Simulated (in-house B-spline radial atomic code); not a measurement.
Whole-atom quantities along the 43-electron series, configuration [Kr] 4d7. Computed with an all-electron radial atomic-structure program (B-spline basis): non-relativistic Hartree-Fock, average of the configuration, point nuclei.

For ions that NIST doesn't list, the configuration is carried over from the isoelectronic series.

This level leaves out relativity, spin-orbit splitting included, which matters for heavy ions.

```json
{"ion": "Rg68+", "Z": "111", "E/Z² (Eh)": "-2.9356", "Σ<r²> (bohr²)": "1.4147", "n(0)/Z³ (bohr⁻³)": "0.72631", "Lamb diamagnetic shielding (ppm)": "12535.1", "repulsion over attraction": "0.077145"}
{"ion": "Cn69+", "Z": "112", "E/Z² (Eh)": "-2.94", "Σ<r²> (bohr²)": "1.3834", "n(0)/Z³ (bohr⁻³)": "0.7265", "Lamb diamagnetic shielding (ppm)": "12658.3", "repulsion over attraction": "0.076514"}
{"ion": "Fl71+", "Z": "114", "E/Z² (Eh)": "-2.9486", "Σ<r²> (bohr²)": "1.3239", "n(0)/Z³ (bohr⁻³)": "0.72687", "Lamb diamagnetic shielding (ppm)": "12904.7", "repulsion over attraction": "0.075283"}
{"ion": "Mc72+", "Z": "115", "E/Z² (Eh)": "-2.9527", "Σ<r²> (bohr²)": "1.2956", "n(0)/Z³ (bohr⁻³)": "0.72705", "Lamb diamagnetic shielding (ppm)": "13027.8", "repulsion over attraction": "0.074681"}
{"ion": "Lv73+", "Z": "116", "E/Z² (Eh)": "?", "Σ<r²> (bohr²)": "?", "n(0)/Z³ (bohr⁻³)": "?", "Lamb diamagnetic shielding (ppm)": "?", "repulsion over attraction": "?"}
{"ion": "Ts74+", "Z": "117", "E/Z² (Eh)": "?", "Σ<r²> (bohr²)": "?", "n(0)/Z³ (bohr⁻³)": "?", "Lamb diamagnetic shielding (ppm)": "?", "repulsion over attraction": "?"}
{"ion": "Og75+", "Z": "118", "E/Z² (Eh)": "-2.9649", "Σ<r²> (bohr²)": "1.2159", "n(0)/Z³ (bohr⁻³)": "0.72758", "Lamb diamagnetic shielding (ppm)": "13397.3", "repulsion over attraction": "0.072932"}
```

Q: Fill in the row of Lv73+.

A: E/Z² (Eh): -2.9569; Σ<r²> (bohr²): 1.2682; n(0)/Z³ (bohr⁻³): 0.72723; Lamb diamagnetic shielding (ppm): 13151; repulsion over attraction: 0.074089.

Q: Fill in the row of Ts74+.

A: E/Z² (Eh): -2.9609; Σ<r²> (bohr²): 1.2416; n(0)/Z³ (bohr⁻³): 0.72741; Lamb diamagnetic shielding (ppm): 13274.2; repulsion over attraction: 0.073506.

Q: With what power of Z does the column «Σ<r²> (bohr²)» change over this range?

A: A fit of the logarithm of its size against log Z from Z = 111 to 118 has slope -2.48. Unscreened non-relativistic hydrogenic orbitals would give -2.

Time and hardware: 7 timed runs behind this took 0.04 to 0.09 s of wall time each (median 0.07 s), on one thread (processor not recorded).
